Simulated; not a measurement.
Reaction (ligand exchange at the Sn–Br bond): `[F][Sn]([F])([F])[Br]` + `CNC` → `C[N](C)[Sn]([F])([F])[F]` + HBr

Calculated with an electronic-structure code (gas phase, PBE0-D4/def2-TZVP geometries, no zero-point term in ΔE). CCSD(T)/CBS adds triple-zeta CCSD(T) − MP2 to the extrapolated MP2 energy (def2 sets, frozen cores). DFT in def2-TZVPP. def2 core potentials past Kr. For Br, Sn outer-core shells are correlated without core-valence functions, which leaves a few kJ/mol of doubt a bond. Scalar relativity is left out up to krypton. One conformer a species, not always the lowest.

CCSD(T)/CBS gives +0.82 eV.

Q: Another level gave +0.91 eV. Which?
A. r2SCAN-D4/def2-TZVPP
B. MP2/def2-TZVPP
C. HF/def2-TZVPP
D. r2SCAN0/def2-TZVPP

A: A. r2SCAN-D4 0.91, r2SCAN0 0.96, HF/def2-TZVPP 1.07, MP2/def2-TZVPP 0.76 eV.

Largest T1 diagnostic among the species: 0.014.

From BLYP to BHLYP (50 % exact exchange), in def2-TZVPP and without D4, ΔE moves by +0.06 eV. The D4 term adds −0.08 eV with B3LYP and −0.05 eV with PBE0; it sums over pairs of atoms, weighted by their polarisabilities, and B3LYP, whose exchange is more repulsive, gets the larger term.

B3LYP here is the variant with VWN-RPA as its local correlation; programs differ in this.

CCSD(T)/CBS has its own doubt, a few kJ/mol and more with outer-core shells, so smaller differences from it don't rank the levels.

Wall-clock times of runs on species here: PBE0-D4/def2-TZVP vibrational analysis (4 runs), 3.5 s to 1.9 min each. They ran on 2 to 4 threads of AMD EPYC 7R13 or Arm Neoverse V1 (where recorded), plus one NVIDIA H100 GPU for one of the runs. Some shared hosts and GPUs; development build.
